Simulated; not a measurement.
Two structures of C6H17NZn, closed shell, reached by relaxing down either side of one saddle point (PBE0-D4/def2-TZVP). Energies are electronic, without zero-point energy. Computed with an electronic-structure code (basis: def2-TZVPP and def2-QZVPP); correlated methods freeze the cores. The 3s and 3p shells of Cu and Zn are frozen; filled d shells are correlated. Extrapolation: Hartree–Fock as exp(−7.88 √X), correlation as X^−2.97. First:

```
25
angstrom
Zn -0.4143 0.6401 0.3322
C -0.0872 2.2394 -0.7974
C -0.2629 2.0126 -2.2988
C -1.1835 -0.5492 1.7188
C -2.1633 0.0958 2.6968
H 1.4976 -0.2561 -1.4201
N 1.1557 -0.7885 -0.6288
C 2.2466 -1.0200 0.3043
C 0.5516 -2.0244 -1.1002
H 0.9331 2.5942 -0.5985
H -0.7415 3.0566 -0.4758
H 0.3877 1.2172 -2.6827
H -1.2870 1.7184 -2.5486
H -0.0364 2.9055 -2.8941
H -1.6778 -1.3856 1.2065
H -0.3573 -1.0081 2.2783
H -2.5588 -0.6151 3.4328
H -3.0242 0.5295 2.1794
H -1.6969 0.9095 3.2601
H 2.6976 -0.0676 0.5889
H 1.8527 -1.4917 1.2067
H 3.0295 -1.6696 -0.1098
H -0.2205 -1.7999 -1.8381
H 1.2822 -2.7088 -1.5524
H 0.0773 -2.5339 -0.2594
```

Second:

```xyz
25
angstrom
Zn -0.2387 -1.0128 0.9224
C 0.2944 1.9829 -1.0283
C -0.9086 1.3874 -1.7376
C -1.7825 -0.5032 1.9812
C -2.0464 0.9964 2.0941
H 1.0286 1.2120 -0.7813
N 1.2119 -1.5246 -0.0548
C 2.5500 -1.5722 0.4633
C 1.1683 -1.7777 -1.4668
H 0.7913 2.7297 -1.6520
H 0.0038 2.4755 -0.0967
H -0.6191 0.8914 -2.6666
H -1.4167 0.6432 -1.1157
H -1.6484 2.1521 -1.9864
H -2.6552 -1.0091 1.5540
H -1.6511 -0.9393 2.9775
H -2.9271 1.2058 2.7109
H -2.2234 1.4550 1.1180
H -1.2046 1.5268 2.5470
H 2.5687 -1.3846 1.5407
H 3.0205 -2.5555 0.2968
H 3.2096 -0.8236 -0.0092
H 0.1429 -1.7548 -1.8459
H 1.7456 -1.0347 -2.0452
H 1.5863 -2.7662 -1.7195
```

Q: Which bonds change from the first to the second?

A: C₄H₁₀Zn ([CH3][CH2][Zn][CH2][CH3]) + C₂H₇N (CNC) → C₄H₁₁NZn ([CH3][CH2][Zn][N]([CH3])[CH3]) + C₂H₆ (CC); bonds formed: C2–H6; dative contacts that become bonds: Zn1–N7; bonds broken: Zn1–C2, H6–N7.

Q: Give the saddle point's structure and its height above each. (Judge from chemistry; the value comes from the calculation.)

A: By the calculation: 1.583 eV above the first and 1.631 eV above the second (CCSD(T) at an estimated basis limit (MP2 extrapolated from triple and quadruple zeta, plus CCSD(T) − MP2 in triple zeta)).
Zn1  (-0.202, -0.309, 0.662)
C2  (0.292, 1.518, -0.643)
C3  (-0.740, 1.629, -1.763)
C4  (-1.666, -0.424, 1.963)
C5  (-2.373, 0.903, 2.225)
H6  (0.948, 0.232, -0.709)
N7  (1.311, -1.006, -0.475)
C8  (2.619, -1.105, 0.125)
C9  (1.069, -2.018, -1.475)
H10  (1.224, 2.020, -0.930)
H11  (-0.047, 2.086, 0.237)
H12  (-0.417, 1.082, -2.654)
H13  (-1.708, 1.206, -1.470)
H14  (-0.932, 2.662, -2.074)
H15  (-2.380, -1.170, 1.597)
H16  (-1.265, -0.835, 2.896)
H17  (-3.192, 0.796, 2.945)
H18  (-2.803, 1.324, 1.312)
H19  (-1.690, 1.655, 2.628)
H20  (2.801, -0.237, 0.769)
H21  (2.738, -2.007, 0.741)
H22  (3.410, -1.123, -0.639)
H23  (0.113, -1.836, -1.974)
H24  (1.854, -2.015, -2.245)
H25  (1.034, -3.031, -1.048)
(Å)

No T1 diagnostic of these runs exceeds 0.013.

The step is the kind of exchange with an N–H group that builds nitride films in atomic layer and chemical vapour deposition.

Labels in which every atom is bracketed show which atoms are joined, not bond orders.

For scale, one of the runs: CCSD(T)/def2-TZVPP, 519 basis functions, launched by `dft run in.yaml --threads 11 --pin off --events-out ev --progress --plain --max-ram 174080MiB --backend cuda --devices 0, --max-vram 75GiB`. Hardware: 11 CPU threads of an AMD EPYC 7R13 and one NVIDIA H100, shared host. Wall time 34 s; peak host memory 1.5 GiB.
